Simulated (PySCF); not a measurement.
B(F)2(Cl)(HOMe) (CH₄BClF₂O), SMILES CO.ClB(F)F (of its parts, which are bonded in the computed structure), neutral, multiplicity 1.

Geometry: B3LYP-D3(BJ)/def2-SVP.

Two levels are set side by side: PBE/def2-TZVP (PySCF) and ωB97X/def2-TZVP (PySCF). Same geometry, gas phase. Differences are taken from unrounded values.

```csv
quantity,ωB97X
orbital gap (eV),13.19
highest occupied level (eV),-11.06
lowest empty level (eV),2.13
dipole moment (D),5.62
mean polarisability (bohr³),44.1
```

Problem. What does PBE give, and how far is it from ωB97X? (Estimate from the structure and the level; the computed values follow.)

Solution. 
| quantity | PBE | PBE minus ωB97X |
|---|---|---|
| orbital gap (eV) | 6.05 | -7.14 |
| highest occupied level (eV) | -7.06 | 4.00 |
| lowest empty level (eV) | -1.01 | -3.14 |
| dipole moment (D) | 5.42 | -0.20 |
| mean polarisability (bohr³) | 46.7 | 2.6 |

PBE's occupied levels lie high since its potential decays too fast outside the molecule; exact exchange lowers them and widens the gap. Loosely held outer electrons make PBE densities more polarisable. Differences between two approximate levels are no errors against the true value.

Rough cost on one machine, each run with all the roots and properties that it gave: ωB97X against PBE within a factor of 2.
